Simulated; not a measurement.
Results at the PBE0-D4/def2-TZVP geometry: LUMO energy (B3LYP/def2-TZVPP) -1.49 eV; HOMO energy (ωB97M-V/def2-TZVPP) -8.14 eV; size of the dipole moment (B3LYP/def2-TZVPP) 6.18 D.

Problem. Which molecule gave them?
A. `C[N+]#[C][Mo-6]([C]#[O+])([C]#[O+])([C]#[O+])([C]#[O+])[C]#[O+]`
B. `C[S+](C)[Ru-5]([C]#[O+])([C]#[O+])([C]#[O+])[C]#[O+]`
C. `C[S+](C)[W-6]([C]#[O+])([C]#[O+])([C]#[O+])([C]#[O+])[C]#[O+]`
D. `[O+]#[C][Ru-5]([C]#[O+])([C]#[O+])([C]#[O+])[O+]1CCCC1`

Solution. A. The others give `C[S+](C)[W-6]([C]#[O+])([C]#[O+])([C]#[O+])([C]#[O+])[C]#[O+]`: -2.01, -7.96, 5.73; `[O+]#[C][Ru-5]([C]#[O+])([C]#[O+])([C]#[O+])[O+]1CCCC1`: -2.14, -8.09, 5.55; `C[S+](C)[Ru-5]([C]#[O+])([C]#[O+])([C]#[O+])[C]#[O+]`: -1.53, -8.25, 5.16.

B3LYP here is the variant with VWN-RPA as its local correlation; programs differ in this.

Wall times of runs on species here: PBE0-D4/def2-TZVP relaxation (4 runs), 18 to 73 s each. They ran on one NVIDIA H100 GPU, with 4 to 10 threads of AMD EPYC 7R13 (where recorded). Some shared hosts and GPUs; development build.
